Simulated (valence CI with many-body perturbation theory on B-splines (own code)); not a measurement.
Results of a calculation; reference values are marked as such.
## Sensitivity of CI+MBPT for Pa XXVII

Method: relativistic CI+MBPT: five valence electrons over a frozen Dirac-Fock core [Kr] 4d10 4f14, radial functions for each j: 6 s, 6 p, 5 d, 3 f, 1 g, with the one-electron correlation potential Σ1 (screened to all orders), the two-electron term Σ2, the three-electron term Σ3, Breit, model QED; selected single and double excitations, second order for the rest, scaled by the run's own slope (own B-spline code, finite nucleus).

The last digits are not significant, and no measured levels were compared; by estimate large intervals hold to a few tenths of a per cent, small ones and those within an open d or f shell to about a per cent. The list stops below the first excitations out of the core.

The reference run has the lowest level (5s^2 5p1/2^2 5p3/2) J=3/2 and an ionisation energy of 770.638 eV. Its largest variational space holds 10000 state functions.

Levels are named by their leading jj configuration (3d3/2^4 stands for four electrons in 3d with j = 3/2), which in mixed levels can hold well under half, so a name can repeat and another be missing.

Changed runs:
A. correlating orbitals by l 3 3 3 2 1 → 4 1 4 3 2
B. selection threshold (hartree) 2e-08 → 2e-07
C. scale of Σ2 1 → 0
D. start configuration 5s2 5p3 → 5s2 5p4 (bad on purpose)

Excitation energies of the reference run in cm⁻¹, and shifts in cm⁻¹:

```csv
Level,Reference,A,B,C
(5s^2 5p1/2 5p3/2^2) J=3/2,478827,-13,-0.2,-4244
(5s^2 5p1/2 5p3/2^2) J=5/2,504876,-17,-0.8,-3392
(5s^2 5p1/2 5p3/2^2) J=1/2,537987,-12,+0.3,-2252
(5s^2 5p1/2^2 5d3/2) J=3/2,809779,-62,+0.9,-1424
(5s^2 5p1/2^2 5d5/2) J=5/2,921323,-42,+0.9,-1126
(5s 5p1/2^2 5p3/2^2) J=5/2,1008020,+39,+1.0,-2429
(5s^2 5p3/2^3) J=3/2,1022040,-32,-0.3,-6503
(5s 5p1/2^2 5p3/2^2) J=1/2,1068880,+65,+1.5,-1637
(5s 5p1/2^2 5p3/2^2) J=3/2,1076800,+66,+0.8,+1758
Ionisation energy (eV),770.638,-0.0045,+0.00015,-0.719
```

Run D: It gave no result: the electrons of core and valence do not add up to the charge. The program said: "core and valence hold 66 electrons, the ion has 65".

Cost: 4 of the runs behind this took 75 to 78 s of wall time each, on one thread of Arm Neoverse V2. The hosts were shared with other jobs, which can slow a run.
